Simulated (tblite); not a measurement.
Compound: C4H6FNS.
Z-matrix (Å and degrees, GFN2-xTB geometry), rows numbered from 1:
```
C 
N   1  1.2558
C   2  1.3984  1  120.57
C   3  1.5095  2  116.91  1  -148.97
F   4  1.3597  3  117.33  2   143.56
C   4  1.4883  3   60.97  2  -106.78
S   6  1.7936  3  120.30  4   112.18
H   1  1.0940  2  124.41  3     0.37
H   1  1.0786  2  118.10  3  -179.62
H   3  1.0930  2  118.34  1    -2.69
H   4  1.0821  3  120.15  6   110.22
H   6  1.0803  3  116.94  4  -107.67
H   7  1.3317  6   96.05  3   -63.17
```

Computed with GFN2-xTB (tblite): harmonic, unscaled wavenumbers at the GFN2-xTB geometry, gas phase. Errors from tens to a few hundred cm⁻¹ against measured bands are possible. Modes of hydrogen on sulfur can be 10 to 20 % off. One conformer, not necessarily the lowest.

Harmonic wavenumbers (cm⁻¹): 91.8, 155.8, 179.5, 188.3, 244.6, 282.4, 401.3, 447.8, 521.5, 665.4, 730.0, 873.4, 916.9, 937.9, 967.5, 975.7, 1011.1, 1049.9, 1071.6, 1105.0, 1172.3, 1201.6, 1225.9, 1253.0, 1395.8, 1418.8, 1725.5, 2435.6, 2898.3, 2921.6, 3061.5, 3082.7, 3093.5.

A = 3359, B = 1425, C = 1101 MHz; mass 119.020 u (most abundant isotopes); point group C1, symmetry number 1.

Q: Zero-point energy?

A: ½Σν̃ = 19852 cm⁻¹ = 237.48 kJ/mol.

Q: What is S at 400 K and 1 bar for an ideal gas of classical rigid rotors and harmonic oscillators?

A: Translation 174.57, rotation 122.92, vibration 106.51: S = 404.0 J/(mol K).

Q: And Cp and H(400 K) − H(0)?

A: Cp = 151.72 J/(mol K), of which vibrations give 118.46 (their classical limit is 33 R = 274.4); H(400 K) − H(0) = 36.89 kJ/mol without the zero-point energy, 23.59 from vibrations.

Q: How do the functions run with temperature in this model?

A: 
```json
{"T (K)": "150", "S (J/(mol K))": "296.6", "Cp (J/(mol K))": "78.8", "H − H(0) (kJ/mol)": "8.02", "G − H(0) (kJ/mol)": "-36.46", "ln q(vib)": "1.38"}
{"T (K)": "250", "S (J/(mol K))": "343.5", "Cp (J/(mol K))": "108.0", "H − H(0) (kJ/mol)": "17.34", "G − H(0) (kJ/mol)": "-68.55", "ln q(vib)": "3.08"}
{"T (K)": "298.15", "S (J/(mol K))": "363.8", "Cp (J/(mol K))": "122.6", "H − H(0) (kJ/mol)": "22.89", "G − H(0) (kJ/mol)": "-85.58", "ln q(vib)": "3.92"}
{"T (K)": "600", "S (J/(mol K))": "474.3", "Cp (J/(mol K))": "194.7", "H − H(0) (kJ/mol)": "71.84", "G − H(0) (kJ/mol)": "-212.72", "ln q(vib)": "9.24"}
{"T (K)": "900", "S (J/(mol K))": "561.3", "Cp (J/(mol K))": "233.4", "H − H(0) (kJ/mol)": "136.60", "G − H(0) (kJ/mol)": "-368.53", "ln q(vib)": "14.23"}
```

q(vib) and H(0) count from the zero-point level.

Q: Which modes carry the vibrational entropy at 400 K?

A: 91.8 cm⁻¹: 17.57; 155.8 cm⁻¹: 13.24; 179.5 cm⁻¹: 12.09; 188.3 cm⁻¹: 11.71; 244.6 cm⁻¹: 9.64; 282.4 cm⁻¹: 8.53 J/(mol K); the other 27 give 33.73 together.

Q: Blend soft modes into free rotors: weight 1/[1 + (100 cm⁻¹/ν̃)⁴] for the oscillator and the rest for a rotor with moment μB/(μ + B), μ = h/(8π²ν), B = 10⁻⁴⁴ kg m². What vibrational entropy results?

A: 103.68 J/(mol K) in place of 106.51, which changes −T·S at 400 K by +1.13 kJ/mol.

Q: What must be added to the electronic energy to get the Gibbs energy at 400 K and 1 bar?

A: ZPE + [H(400 K) − H(0)] − T·S = 237.48 + 36.89 − 161.60 = 112.77 kJ/mol.

Hindered rotation and anharmonicity are outside this model. Other conformers, if any are populated, would add a mixing term that is left out. The structure is chiral; the term R ln 2 for an equal mix with its mirror image is left out.
